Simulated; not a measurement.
A set of 12 reactions (ligand exchange), with CCSD(T)/CBS values in kJ/mol:

| reaction | ΔE |
| --- | --- |
| `B[SiH2]C(O)F` + `NCCN` → `BNCCN` + `OC(F)[SiH3]` | -182.5 |
| `[CH3][GaH][GeH2][F]` + NH₃ → `[NH2][GeH2][F]` + `[CH3][GaH2]` | 15.7 |
| `O[SiH](O)[SiH](Cl)Cl` + `C[SiH](F)S` → `C[SiH](F)S[SiH](O)O` + `Cl[SiH2]Cl` | -91.7 |
| `C[SiH2][SiH2]Br` + `[BH2][AlH][OH]` → `[BH2][AlH][O][SiH2]C` + `[SiH3]Br` | -110.6 |
| `C=CS[Si](O)(O)O` + `[OH][Al]([F])[Cl]` → `O[Si](O)(O)[O][Al]([F])[Cl]` + `C=CS` | -79.4 |
| `OB([SiH3])CF` + `[OH][Ga]([OH])[SH]` → `[OH][Ga]([SH])[O][SiH3]` + `OBCF` | -118.8 |
| `F[Si](F)(F)S[Si](F)(F)F` + `O[SiH](O)O` → `O[SiH](O)O[Si](F)(F)F` + `F[Si](F)(F)S` | -84.3 |
| `[SiH3]N[SiH2]O[SiH3]` + `O=CO` → `O=CO[SiH3]` + `N[SiH2]O[SiH3]` | -23.6 |
| `N[SiH](Cl)Cl` + `O[SiH3]` → `N[SiH](Cl)O[SiH3]` + HCl | -29.2 |
| `[F][Zn][CH2][SiH3]` + `OB(O)O` → `OB(O)[O][Zn][F]` + `C[SiH3]` | -26.1 |
| `CB(O)CO` + NH₃ → `CB(N)O` + CH₃OH | -111.2 |
| `B[SiH]1CO1` + H–F → `F[SiH]1CO1` + BH₃ | -150.5 |

Calculated with an electronic-structure code (gas phase, PBE0-D4/def2-TZVP geometries, no zero-point term in ΔE). CCSD(T)/CBS is the MP2 limit (def2-TZVPP, def2-QZVPP) plus CCSD(T) − MP2 in def2-TZVPP, frozen cores. This one scheme is used for every species. Functionals use def2-TZVPP. B3LYP here is the variant with VWN-RPA as its local correlation; programs differ in this. For Br, Ga, Ge outer-core shells are correlated without core-valence functions, which leaves a few kJ/mol of doubt a bond. Scalar relativity is left out up to krypton. Each species was taken in one conformer, which may not be the lowest.

Give the mean, mean absolute and largest difference (level minus CCSD(T)/CBS, kJ/mol) for: PBE-D4, r2SCAN-D4, PBE0-D4, B3LYP-D4, ωB97X-V, ωB97M-V, B2PLYP, PBE, r2SCAN, SCS-MP2/def2-TZVPP, CCSD(T)/def2-TZVPP, HF/def2-QZVPP, HF/CBS(def2), CCSD/CBS(def2). (An estimate is asked.)

Computed: 
| level | mean | mean absolute | largest |
| --- | --- | --- | --- |
| PBE-D4 | 15.3 | 15.3 | 28.8 |
| r2SCAN-D4 | 3.1 | 3.6 | 7.4 |
| PBE0-D4 | 9.4 | 9.4 | 16.9 |
| B3LYP-D4 | 1.0 | 2.6 | 6.6 |
| ωB97X-V | 0.7 | 2.6 | -6.0 |
| ωB97M-V | -0.4 | 3.2 | -7.8 |
| B2PLYP | -3.4 | 4.3 | -8.4 |
| PBE | 13.8 | 13.8 | 26.2 |
| r2SCAN | 2.7 | 3.4 | 7.3 |
| SCS-MP2/def2-TZVPP | -6.6 | 6.6 | -15.1 |
| CCSD(T)/def2-TZVPP | -1.5 | 1.7 | -3.6 |
| HF/def2-QZVPP | -20.2 | 20.8 | -39.7 |
| HF/CBS(def2) | -20.4 | 21.0 | -39.9 |
| CCSD/CBS(def2) | -2.5 | 3.0 | -7.0 |

The largest T1 diagnostic in the set is 0.018, for `B[SiH]1CO1` (customary mark 0.02).

CCSD(T)/CBS is a level of theory with its own doubt, and the functionals carry their triple-zeta basis error, so these figures describe this set and don't rank the functionals.

Wall-clock times of runs on species here (2 to 14 atoms): PBE-D4/def2-TZVPP single point (47 runs), 0.2 to 10 s each on 2 to 4 threads, plus one NVIDIA H100 GPU for 7 of the runs; wB97X-V/def2-TZVPP single point (47 runs), 0.4 to 29 s each on 2 to 4 threads, plus one NVIDIA H100 GPU for 7 of the runs; CCSD(T)/def2-QZVPP single point (13 runs), 0.75 s to 8 min each on 2 to 4 threads, plus one NVIDIA H100 GPU for 5 of the runs; PBE0-D4/def2-TZVP vibrational analysis (34 runs), 1.2 s to 3 min each on 2 to 4 threads, plus one NVIDIA H100 GPU for 4 of the runs. They ran on various AMD EPYC, Arm Neoverse and Intel Xeon processors (where recorded). Some hosts and some GPUs were shared, so the times are rough. The program was a development build.
